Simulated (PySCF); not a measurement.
Ligands exchanged one at a time, Al CH3-OH. All species are isolated molecules in the gas phase. One relaxed conformer stands for each flexible species; it need not be the lowest. Strings in code marks are SMILES.

All values below come from r2SCAN-D4/def2-TZVP in PySCF. All candidates: neutral, multiplicity 1. Excitations are Tamm–Dancoff values on a coarser integration grid. The basis has no diffuse functions, so Rydberg states are missing or too high.

- HOMO: -6.62 eV
- LUMO: -0.33 eV
- brightest of the four lowest singlets (TDA): 6.88 eV

Say which member has these values.
A) `[CH3][Al]([CH3])[CH3]`
B) `[CH3][Al]([OH])[OH]` (O–Al–O–H torsion -1°, O–Al–O–H torsion 1°)
C) `[CH3][Al]([CH3])[OH]` (C–Al–O–H torsion 2°)
D) `[OH][Al]([OH])[OH]`

C, `[CH3][Al]([CH3])[OH]` (C–Al–O–H torsion 2°). The others give `[CH3][Al]([OH])[OH]` (O–Al–O–H torsion -1°, O–Al–O–H torsion 1°): -7.52 eV, -0.39 eV, 7.44 eV; `[CH3][Al]([CH3])[CH3]`: -6.54 eV, -0.76 eV, 6.91 eV; `[OH][Al]([OH])[OH]`: -7.68 eV, -0.77 eV, 7.71 eV
